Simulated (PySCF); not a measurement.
One of the candidates below gave these computed data.

All candidates are C9H12N2.

* Dipole: 4.41 D [PBE0/pcSseg-1]
* NMR, other nuclei: isotropic shieldings of nuclei other than C and H, by class: -58 (1 N), 70 (1 N) ppm [GIAO PBE0/pcSseg-1]
* 13C NMR: chemical shifts (computed TMS as zero) by class: 128.1 (1 C), 127.1 (1 C), 119.8 (1 C), 116.4 (1 C), 110.3 (1 C), 50.8 (1 C), 40.6 (1 C), 24.4 (1 C), 16.6 (1 C) ppm [GIAO PBE0/pcSseg-1]
* 1H NMR: chemical shifts (computed TMS as zero) by class: 7.02 (1 H), 6.74 (1 H), 6.50 (1 H), 4.19 (2 H), 1.51 (2 H), 1.29 (2 H), 0.98 (3 H) ppm [GIAO PBE0/pcSseg-1]
* Rotational structure: rotational constants A, B, C: 1.455, 0.861, 0.672 GHz [GFN2-xTB]

Electronic properties: PySCF, gas phase, density fitting. Levels stand in brackets. One conformer (not necessarily the lowest) at the GFN2-xTB geometry, without solvent, vibrations or thermal averaging. NMR classes are plain means over equivalent atoms (diastereotopic ones count apart unless rotation or inversion swaps them), as if these changed places fast.

Question: Which candidate is it?
A. `CCCCn1cccc1C#N`
B. `C#Cc1ccnn1[C@H](C)CC`
C. `C#Cc1cc(CCC)nn1C`

Answer: A. It is `CCCCn1cccc1C#N`. Numbering: `[CH3:1][CH2:2][CH2:3][CH2:4][n:5]1[cH:6][cH:7][cH:8][c:9]1[C:10]#[N:11]`. Its formula, C9H12N2, gives 5 degrees of unsaturation: 1 ring and 4 π bonds in the structure found (Kekulé form). 9 carbons fall into 9 classes; from least to most shielded: aromatic CH next to a ring nitrogen [C6] (128.1 ppm), aromatic CH carbon [C8] (127.1 ppm), nitrile carbon [C10] (119.8 ppm), aromatic CH carbon [C7] (116.4 ppm), substituted aromatic carbon [C9] (110.3 ppm), chain sp3 carbon bound to nitrogen [C4] (50.8 ppm), chain CH2 carbon [C3] (40.6 ppm), chain CH2 carbon [C2] (24.4 ppm), methyl carbon [C1] (16.6 ppm). Hydrogen classes from least to most shielded: 1 H on an aromatic CH carbon, C8 (7.02 ppm), 1 H on an aromatic CH next to a ring nitrogen, C6 (6.74 ppm), 1 H on an aromatic CH carbon, C7 (6.50 ppm), 2 H on an sp3 carbon bound to nitrogen, C4 (4.19 ppm), 2 H on a chain CH2 carbon, C3 (1.51 ppm), 2 H on a chain CH2 carbon, C2 (1.29 ppm), 3 H on a methyl carbon, C1 (0.98 ppm, a mean of values up to 0.6 ppm apart in this geometry). The other shieldings belong to: -58 ppm, nitrile nitrogen [N11]; 70 ppm, pyrrole-type nitrogen [N5]. The optimised geometry has point group C1 and is an asymmetric top.

The others, at the same levels:
- `C#Cc1cc(CCC)nn1C` fails: its computed 13C shifts are 155.7 (1 C), 128.9 (1 C), 118.7 (1 C), 96.0 (1 C), 78.4 (1 C), 38.9 (1 C), 33.3 (1 C), 28.7 (1 C), 14.4 (1 C) ppm, 1H shifts are 6.58 (1 H), 4.03 (3 H), 3.33 (1 H), 2.70 (2 H), 1.56 (2 H), 0.85 (3 H) ppm and rotational constant A is 2.264 GHz (against 1.455 GHz).
- `C#Cc1ccnn1[C@H](C)CC` fails: its computed 13C shifts are 142.9 (1 C), 128.4 (1 C), 118.3 (1 C), 95.9 (1 C), 78.2 (1 C), 59.0 (1 C), 34.7 (1 C), 25.0 (1 C), 13.4 (1 C) ppm, 1H shifts are 7.71 (1 H), 6.70 (1 H), 4.53 (1 H), 3.29 (1 H), 2.38 (1 H), 1.52 (3 H), 1.52 (1 H), 0.73 (3 H) ppm and rotational constant A is 1.315 GHz (against 1.455 GHz).

Each candidate is one conformer, not necessarily the lowest. The conformers computed, where there is a choice (atom-mapped SMILES and torsion angles):
- `[CH3:1][CH2:2][CH2:3][CH2:4][n:5]1[cH:6][cH:7][cH:8][c:9]1[C:10]#[N:11]`: C1–C2–C3–C4 177°, C2–C3–C4–N5 62°, C3–C4–N5–C6 76°
- `[CH:1]#[C:2][c:3]1[cH:4][c:5]([CH2:6][CH2:7][CH3:8])[n:9][n:10]1[CH3:11]`: C4–C5–C6–C7 -75°, C5–C6–C7–C8 -67°
- `[CH:1]#[C:2][c:3]1[cH:4][cH:5][n:6][n:7]1[C@H:8]([CH3:9])[CH2:10][CH3:11]`: N6–N7–C8–C9 63°, N7–C8–C10–C11 -64°

Cost: 3 timed runs behind this (PBE0/pcSseg-1 NMR shielding; inputs of 23 atoms) took 54 s to 3.2 min of wall time each, on one thread (processor not recorded).
